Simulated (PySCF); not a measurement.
Order these species by their calculated properties.

Each SMILES stands for a single optimised conformer of the isolated species, non-relativistic unless stated; the electronic structure was computed with PySCF and density fitting.

The conformers computed, where there is a choice (atom-mapped SMILES and torsion angles):
- `[N:1]#[C:2]/[CH:3]=[N:4]\[CH2:5][CH:6][F:7]`: C3–N4–C5–C6 -93°, N4–C5–C6–F7 -99°
- `[CH2:1]=[CH:2][CH2:3][P@@:4]([CH3:5])(=[O:6])[CH:7]=[CH2:8]`: C1–C2–C3–P4 115°, C2–C3–P4–C5 -65°, C3–P4–C7–C8 -123°
- `[H]/[C:1]=[CH:2]\[CH2:3][Cl:4]`: C1–C2–C3–Cl4 -115°
- `[CH3:1][Si:2]([CH3:3])[C:4]([F:5])=[C:6]([F:7])[F:8]`: C1–Si2–C4–F5 161°
- `[CH3:1][O:2][CH+:3][C:4]([CH2:5][F:6])[C:7]([F:8])([F:9])[F:10]`: C1–O2–C3–C4 179°, O2–C3–C4–C5 0°, C3–C4–C5–F6 0°, C3–C4–C7–F8 29°
- `[CH2:1]=[CH:2][C@@:3]1([CH3:4])[CH:5][O:6][SiH2:7][O:8]1`: C1–C2–C3–C4 133°
- `[CH3:1][C:2](=[O:3])[SiH2:4][O:5][SiH2:6][SiH2:7]`: C1–C2–Si4–O5 176°, C2–Si4–O5–Si6 -12°, Si4–O5–Si6–Si7 42°

Task: Rank by smallest rotational constant, highest first (GFN2-xTB).
A. `C=CC[P@@](C)(=O)C=C`
B. `N#C/C=N\C[CH]F` [radical]
C. `[H]/[C]=C\CCl` [radical]
D. `F[C@H]1C/C1=[C]/[H]` [radical]

Result: D (3.405 GHz), C (2.903 GHz), B (1.255 GHz), A (1.012 GHz).

Task: Give the two extremes of that set in cm⁻¹.

Result: `C=CC[P@@](C)(=O)C=C`: 0.0338 cm⁻¹; `[H]/[C]=C1/C[C@@H]1F` [doublet state]: 0.1136 cm⁻¹.

Task: Rank by isotropic g value, lowest first (unrestricted B3LYP/pcH-1, mean-field spin–orbit at GFN2-xTB geometries).
A. `C(/N=C\C#N)[CH]F` [radical]
B. `[SiH2][SiH2]O[SiH2]C(=O)C` [radical]
C. `FC([C](CF)[CH+]OC)(F)F` [radical]
D. `[H]/[C]=C\CCl` [radical]
E. `C=C[C@@]1(C)[CH]O[SiH2]O1` [radical]
F. `C/C=[C]\Cl` [radical]
G. `FC(=C(F)[Si](C)C)F` [radical]

Result: D (2.00246), E (2.00310), G (2.00328), A (2.00359), B (2.00385), C (2.00409), F (2.00429).

Run times: 9 timed runs behind this (inputs of 8 to 19 atoms) took 12 s to 2.3 min of wall time each (median 83 s), on one thread of Arm Neoverse V1 or Arm Neoverse V2 (where recorded). Some hosts were shared with other jobs.
